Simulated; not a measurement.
Values are calculated unless marked as measured or tabulated.
Ionisation ladder of lead, from Pb XXIII to Pb XLIV. Each ion is in the ground configuration listed by NIST, and IE = E(next ion) - E(this ion). Code: a radial shooting solver on a logarithmic mesh with Libxc functionals. Model: scalar-relativistic Kohn-Sham, PBE, spin-polarised, spherical densities, finite nucleus; open shells are filled with parallel spins first (spin-orbit coupling, left out, can overturn this in heavy ions); Fermi nuclear charge, rms radius 5.5012 fm.

| species | configuration | IE, Delta-SCF (eV) | <r> HOMO (bohr) | IE, NIST (eV) | kind | error (eV) |
|---|---|---|---|---|---|---|
| Pb XXIII | [Kr] 4d10 4f13 5s1 | 638.67 | 0.759 | 650 | theory | -11.3 |
| Pb XXIV | [Kr] 4d10 4f13 | 724.50 | 0.423 | 690 | theory | +34.5 |
| Pb XXV | [Kr] 4d10 4f12 | 773.73 | 0.417 | 750 | theory | +23.7 |
| Pb XXVI | [Kr] 4d10 4f11 | 824.07 | 0.411 | 810 | theory | +14.1 |
| Pb XXVII | [Kr] 4d10 4f10 | 875.46 | 0.405 | 870 | theory | +5.5 |
| Pb XXVIII | [Kr] 4d10 4f9 | 927.89 | 0.400 | 930 | theory | -2.1 |
| Pb XXIX | [Kr] 4d10 4f8 | 981.32 | 0.394 | 990 | theory | -8.7 |
| Pb XXX | [Kr] 4d10 4f7 | 1049.4 | 0.387 | 1050 | theory | -0.6 |
| Pb XXXI | [Kr] 4d10 4f6 | 1105.8 | 0.383 | 1120 | theory | -14.2 |
| Pb XXXII | [Kr] 4d10 4f5 | 1163.2 | 0.378 | 1180 | theory | -16.8 |
| Pb XXXIII | [Kr] 4d10 4f4 | 1221.6 | 0.373 | 1240 | theory | -18.4 |
| Pb XXXIV | [Kr] 4d10 4f3 | 1281.0 | 0.369 | 1300 | theory | -19.0 |
| Pb XXXV | [Kr] 4d10 4f2 | 1341.3 | 0.365 | 1360 | theory | -18.7 |
| Pb XXXVI | [Kr] 4d10 4f1 | 1402.5 | 0.361 | 1430 | theory | -27.5 |
| Pb XXXVII | [Kr] 4d10 | 1716.7 | 0.380 | 1704 | theory | +12.7 |
| Pb XXXVIII | [Kr] 4d9 | 1775.2 | 0.377 | 1760 | theory | +15.2 |
| Pb XXXIX | [Kr] 4d8 | 1834.2 | 0.375 | 1819 | theory | +15.2 |
| Pb XL | [Kr] 4d7 | 1893.4 | 0.372 | 1884 | theory | +9.4 |
| Pb XLI | [Kr] 4d6 | 1953.0 | 0.370 | 1945 | theory | +8.0 |
| Pb XLII | [Kr] 4d5 | 2028.8 | 0.367 | 2004 | theory | +24.8 |
| Pb XLIII | [Kr] 4d4 | 2090.6 | 0.364 | 2101 | theory | -10.4 |
| Pb XLIV | [Kr] 4d3 | 2152.7 | 0.362 | 2163 | theory | -10.3 |

Reference values: NIST Atomic Spectra Database (exp. = measured, semi-emp. = semi-empirical, theory = theoretical value adopted there). The ionisation energy per charge of the ion left behind rises most, in proportion, at Pb XXXVII ([Kr] 4d10), from 38.959 to 46.396 eV. Open shells are spherical and high-spin; term and fine-structure splittings are not resolved. Spin-orbit splitting is averaged out at the scalar-relativistic level.

Run times: 23 timed runs behind this took 0.16 to 0.22 s of wall time each (median 0.18 s), on one thread (processor not recorded).
